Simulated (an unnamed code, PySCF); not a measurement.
Energy difference R1 + 2 R2 + 3 R3 → 5 P1 + P2, each structure at its B3LYP-D3(BJ)/def2-SVP stationary point, reached from a drawn start (curvature not checked).
P1: H2 (SMILES [H][H]), charge 0, multiplicity 1.
R1: HCl (SMILES Cl), charge 0, multiplicity 1.
R2: NH3 (SMILES N), charge 0, multiplicity 1.
R3, SiH4 (SMILES [SiH4]) (charge 0, multiplicity 1):
```tsv
atom	x (Å)	y (Å)	z (Å)
Si	0.0000	0.0000	0.0000
H	0.8605	0.8605	0.8605
H	-0.8605	-0.8605	0.8605
H	-0.8605	0.8605	-0.8605
H	0.8605	-0.8605	-0.8605
```
P2, ClH9N2Si3 (SMILES [SiH3]N[SiH](Cl)N[SiH3]) (charge 0, multiplicity 1):
```xyz
15

Si    -0.16677    -0.51326    -0.31614
N     -1.20006     0.50809     0.61295
Si    -2.95035     0.56519     0.66134
N      1.32808     0.28628    -0.63484
Si     2.97547    -0.30381    -0.48310
Cl     0.40977    -2.25837     0.69050
H     -0.94441    -0.95382    -1.49658
H     -0.71879     1.02037     1.35215
H     -3.51377    -0.07359     1.88765
H     -3.44574    -0.15854    -0.54053
H     -3.42169     1.98091     0.63045
H      1.24232     1.23420    -0.99694
H      3.38700    -0.50064     0.93552
H      3.17858    -1.58432    -1.21530
H      3.84047     0.75133    -1.08713
```

```csv
level,reaction energy (kcal/mol),"minus MP2/CBS(cc-pV(T+d)Z, cc-pV(Q+d)Z) + ΔCCSD(T)/cc-pV(T+d)Z"
HF/cc-pV(D+d)Z,-23.75,31.50
HF/cc-pV(Q+d)Z,-38.02,17.23
SVWN5/def2-TZVPP,-51.06,4.19
BLYP/def2-TZVPP,-40.73,14.52
BLYP-D4/def2-TZVPP,-55.07,0.18
r2SCAN-D3(BJ)/def2-TZVPP,-56.11,-0.87
B3LYP-D4/def2-TZVPP,-53.27,1.98
PBE0/def2-TZVPP,-43.49,11.76
PBE0-D4/def2-TZVPP,-49.68,5.57
MP2/cc-pV(T+d)Z,-62.30,-7.06
MP2/cc-pV(Q+d)Z,-63.63,-8.39
SCS-MP2/cc-pV(T+d)Z,-56.28,-1.03
CCSD(T)/cc-pV(D+d)Z,-35.79,19.45
"MP2/CBS(cc-pV(T+d)Z, cc-pV(Q+d)Z) + ΔCCSD(T)/cc-pV(T+d)Z",-55.25,0.00
```

 The comparison column counts from a level with limits of its own.

P less R. No zero-point or thermal terms. One arrangement of each flexible species, with no search for the lowest.

Frozen-core correlation throughout. CBS: X⁻³ extrapolation of the correlation energy, Hartree–Fock from the larger set.

Codes used: unnamed code; PySCF for the D3/D4 terms. All values are computed, each at the level named.
